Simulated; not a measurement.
`C[O][In]([CH3])[NH2]` and `C[O][InH][CH3]` differ in one atom or group.

PBE0-D4/def2-TZVP geometries, multiplicity 1. Each molecule was computed in one conformer, which needn't be the lowest.

Elements past krypton have def2 core potentials.

| property | `C[O][In]([CH3])[NH2]` |
| --- | --- |
| size of the dipole moment (ωB97M-V/def2-TZVPP) / D | 2.31 |
| LUMO energy (ωB97M-V/def2-TZVPP) / eV | 0.81 |
| size of the dipole moment (B3LYP/def2-TZVPP) / D | 2.28 |
| ideal-gas entropy at 298 K and 1 bar (rigid rotor, harmonic PBE0-D4/def2-TZVP) / J/(mol·K) | 422 |
| LUMO energy (PBE/def2-TZVPP) / eV | -1.46 |
| HOMO energy (PBE0/def2-TZVPP) / eV | -6.88 |

Problem. What does the change do to each property? (An estimate is asked.)

Solution. The program gave:
```tsv
property	`C[O][InH][CH3]`	shift
size of the dipole moment (ωB97M-V/def2-TZVPP) / D	2.35	0.04
LUMO energy (ωB97M-V/def2-TZVPP) / eV	0.21	-0.60
size of the dipole moment (B3LYP/def2-TZVPP) / D	2.32	0.04
ideal-gas entropy at 298 K and 1 bar (rigid rotor, harmonic PBE0-D4/def2-TZVP) / J/(mol·K)	372	-50
LUMO energy (PBE/def2-TZVPP) / eV	-1.85	-0.39
HOMO energy (PBE0/def2-TZVPP) / eV	-7.09	-0.21
```

With PBE0 the HOMO falls by 0.21 eV and the LUMO falls by 0.51 eV, so the gap narrows by about 0.30 eV. PBE moves the HOMO by -0.25 eV and ωB97M-V by -0.22 eV. The zero-point energy changes by -49.6 kJ/mol with -6 modes. Dipoles are sizes alone; their direction can turn. Modes under 60 cm⁻¹, often nearly free rotors, make the harmonic entropy too high.

B3LYP here is the variant with VWN-RPA as its local correlation; programs differ in this.

Positive LUMOs are unbound, so they and the gaps depend on the basis.

Wall times of runs on species here (11 to 13 atoms): PBE0-D4/def2-TZVPP single point (2 runs), 2.7 to 7 s each on 2 to 4 threads, plus one NVIDIA H100 GPU for one of the runs; PBE0-D4/def2-TZVP vibrational analysis (2 runs), 2.1 to 2.6 min each on 2 to 4 threads, plus one NVIDIA H100 GPU for one of the runs. They ran on AMD EPYC 7R13 or Arm Neoverse V2. The hosts and some GPUs were shared, so the times are rough. The program was a development build.
